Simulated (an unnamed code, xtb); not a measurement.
Species: HSiO, net charge 0, doublet state. SMILES: [SiH]=O

Atoms: Si1, O2, H3. Bonds: Si1-O2, Si1-H3.

Optimised bond lengths (Å) and angles (degrees) at several levels: GFN-FF with xtb; GFN2-xTB with xtb; HF/def2-TZVP with the unnamed code; SVWN5/def2-TZVP with the unnamed code; PBE/def2-TZVP with the unnamed code; B3LYP-D3(BJ)/def2-TZVP with the unnamed code; wB97X-V/def2-TZVP with the unnamed code.

```csv
coordinate,GFN-FF,GFN2-xTB,HF/def2-TZVP,SVWN5/def2-TZVP,PBE/def2-TZVP,B3LYP-D3(BJ)/def2-TZVP,wB97X-V/def2-TZVP
Si1-O2,1.550,1.509,1.490,1.531,1.545,1.529,1.522
Si1-H3,1.433,1.459,1.503,1.548,1.545,1.528,1.523
O2-Si1-H3,90.9,127.2,122.7,116.5,117.6,117.8,118.9
```
